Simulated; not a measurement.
Saddle point of CH₁₀OSi₂, singlet (CH₆Si ([CH3][SiH3]) + SiH₄O ([OH][SiH3]) → Si₂H₆O ([SiH3][O][SiH3]) + CH₄; bonds formed: Si1–O7, C2–H6; bonds broken: Si1–C2, H6–O7), PBE0-D4/def2-TZVP structure:

Si1  (-1.073, 0.331, 0.694)
C2  (-0.418, -1.718, 0.585)
H3  (-1.572, 1.083, -0.492)
H4  (-2.356, -0.314, 1.145)
H5  (-0.704, 1.117, 1.896)
H6  (0.356, -0.696, 0.192)
O7  (0.735, 0.474, 0.026)
Si8  (1.427, 1.319, -1.207)
H9  (-1.216, -2.104, -0.047)
H10  (-0.615, -1.949, 1.631)
H11  (0.500, -2.264, 0.315)
H12  (2.755, 0.719, -1.501)
H13  (0.585, 1.261, -2.432)
H14  (1.596, 2.740, -0.805)
(Å)

Energies are electronic, without zero-point energy. Barriers and step energies count from the start structure reached by relaxing down the imaginary mode; all methods use the PBE0-D4 structures, on which another method's saddle can fall below an end. Program: an electronic-structure code. Basis: def2-TZVPP, with def2-QZVPP for the basis limit. Cores are frozen in the correlated methods. B3LYP uses VWN-RPA correlation. Extrapolation: Hartree–Fock as exp(−7.88 √X), correlation as X^−2.97.

| method | barrier (kcal/mol) | step energy (kcal/mol) |
| --- | --- | --- |
| SPW92 | 32.05 | -19.98 |
| PBE-D4 | 40.24 | -21.39 |
| BLYP-D4 | 44.42 | -24.72 |
| r2SCAN-D4 | 42.95 | -24.23 |
| B97M-V | 47.70 | -24.76 |
| PBE0-D4 | 44.15 | -22.66 |
| B3LYP-D4 | ? | -25.57 |
| r2SCAN0-D4 | 45.61 | -24.66 |
| BHLYP-D4 | 51.69 | -27.36 |
| CAM-B3LYP-D4 | ? | -26.09 |
| wB97X-V | ? | -24.39 |
| wB97M-V | 46.69 | -24.01 |
| B2PLYP | 48.16 | -26.34 |
| PBE-QIDH | 46.31 | -24.51 |
| RPA on PBE | 48.41 | -25.20 |
| HF | 64.93 | -30.82 |
| MP2 | 45.84 | -25.51 |
| CCSD | 51.15 | -25.74 |
| CCSD(T) | 48.31 | -24.98 |

(1) Fill in the withheld barriers. (To be estimated.)

T1 diagnostic: at most 0.012.

## Answers

(1) Computed: B3LYP-D4 47.19; wB97X-V 47.95; CAM-B3LYP-D4 47.92 kcal/mol. Each is the energy of the saddle less that of the start structure, by the same method.

For comparison, the barrier by CCSD(T) at an estimated basis limit (MP2 extrapolated from triple and quadruple zeta, plus CCSD(T) − MP2 in triple zeta) is 47.80 kcal/mol.

Labels in which every atom is bracketed show which atoms are joined, not bond orders.

For scale, one of the runs: CCSD(T)/def2-TZVPP, 286 basis functions, launched by `dft run in.yaml --threads 8 --pin off --events-out ev --progress --plain --max-ram 19148MiB`. Hardware: 8 CPU threads of an Arm Neoverse V1, shared host. Wall time 120 s; peak host memory 8.3 GiB.
